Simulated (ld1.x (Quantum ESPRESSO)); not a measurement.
BLYP PAW dataset for carbon (C), non-relativistic all-electron reference.

* Element: C (Z = 6)
* Generator: ld1.x (Quantum ESPRESSO) 7.5
* Type: PAW
* Functional: BLYP
* Relativity: non-relativistic
* Frozen core: [He]
* Valence charge: 4
* Reference configuration: 2s2 2p0 (charge +2)
* Partial waves: 2s (bound): rcut 0.85, rcutus 1.15 bohr; 2s channel at -2.6 Ry: rcut 0.85, rcutus 1.15 bohr; 2p (bound, empty): rcut 1.85, rcutus 2.40 bohr; 2p channel at -0.4 Ry: rcut 1.85, rcutus 2.40 bohr; 3d channel at -0.2 Ry: rc 1.95 bohr
* Local potential: the d channel
* Core correction: Bessel-smoothed model core, default radius (core density twice the valence density)
* Augmentation charge: PSQ, inside the norm-conserving radii

All-electron outer shells of the reference configuration (BLYP, non-relativistic, ld1.x):

| shell | level (eV) | outermost node (bohr) | outermost maximum (bohr) |
| --- | --- | --- | --- |
| 2s | -40.28 | 0.37 | 1.11 |
| 2p | -31.82 | – | 1.01 |

Task: Estimate the cutoffs (Ry, on a coarse ladder) from which the occupation-weighted sum of valence levels, in a spherical-Bessel basis at the reference potential, stays within 10 and 1 mRy of its value at 400 Ry.

Result: 15 Ry and 30 Ry.

Task: Does the potential have ghost states?

Result: No extra level below or beside the all-electron valence levels (s, p, d, f tested).

Task: Is the overlap operator S = 1 + Σ q|β⟩⟨β| positive definite (Bessel basis up to 400 Ry)?

Result: Yes: its lowest eigenvalue is 0.23 (s channel).

Task: Tests: 2s2 2p2; 2s2 2p1; 2s1 2p0; 2s2 2p1.5; 2s0 2p4; 2s1 2p2; 2s2 2p2.3. Which has the largest error in its energy relative to the reference configuration, and how large is it?

Result: 2s0 2p4, with -23 meV (all-electron minus pseudo) on -18.23 eV.

Cost: the calculation behind this needed 0.88 s of wall time on one thread (processor not recorded).
